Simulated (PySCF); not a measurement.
Al(Cl)3(NH3) (AlCl3H3N), SMILES N.[Cl][Al]([Cl])[Cl] (of its parts, which are bonded in the computed structure), neutral, multiplicity 1.

Geometry: B3LYP-D3(BJ)/def2-SVP. The isomer is the one that the SMILES or the coordinates give; other isomers of the formula were not compared.

Calculation: PBE0/def2-TZVP run with PySCF.

The molecule is in vacuum.

Estimate the frontier levels, gap, dipole moment and polarisability. (Estimate from the structure and the level; the computed values follow.)


The highest occupied level is -8.53 eV and the lowest empty level is -0.50 eV. The orbital gap is 8.03 eV and the dipole moment comes out as 6.22 D. The quadrupole, principal values (traceless, Buckingham form, about the centre of nuclear charge) comes out as -9.67, -9.67, 19.35 D·Å. The mean static polarisability is 66.5 bohr³ (9.85 Å³) and the polarisability, principal values comes out as 59.8, 69.8, 69.8 bohr³.
